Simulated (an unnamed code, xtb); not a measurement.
## Ligand exchange: KCl + CHClF2 → KF + CHCl2F

Species: KCl, singlet; CHClF2 (difluorochloromethane) `FC(F)Cl`, singlet; KF, singlet; CHCl2F (dichlorofluoromethane) `FC(Cl)Cl`, singlet. The partners trade Cl for F: K–Cl and C–F bonds give way to K–F and C–Cl.

Shapes, held fixed at every level: PBE0-D4/def2-TZVP. Programs: unnamed code, xtb 6.7.1. The zero-point and thermal change to 298 K, harmonic and unscaled (PBE0-D4/def2-TZVP), is -3.5 kJ/mol.

Task: Estimate ΔH(298 K) of this reaction.

Result: The highest level, CCSD(T)/def2-TZVPP, gives ΔH(298 K) = +102.5 kJ/mol; the levels span -81.9 to +117.6. They disagree on the sign: 8 of 9 are positive. GFN0-xTB strays far from the other rows. The column of differences is taken from that level and isn't an error. No measured value is set beside it here. Correlated rows may include outer-core shells of K, which these sets cover unevenly.

```csv
level,kind,ΔH(298 K) (kJ/mol),less CCSD(T)/def2-TZVPP
GFN0-xTB,semi-empirical,-81.9,-184.4
PBE-D4/def2-TZVPP,GGA,+81.0,-21.5
BHLYP-D4/def2-TZVPP,global hybrid,+109.8,+7.3
r2SCAN0-D4/def2-TZVPP,global hybrid,+108.3,+5.8
wB97X-V/def2-TZVPP,range-separated hybrid,+99.5,-3.0
MP2/def2-TZVPP,perturbation theory,+93.7,-8.8
CCSD(T)/def2-SVP,coupled cluster or CI,+117.6,+15.1
CCSD/def2-TZVPP,coupled cluster or CI,+107.8,+5.3
CCSD(T)/def2-TZVPP,coupled cluster or CI,+102.5,0.0
```

The unnamed code was a development build.
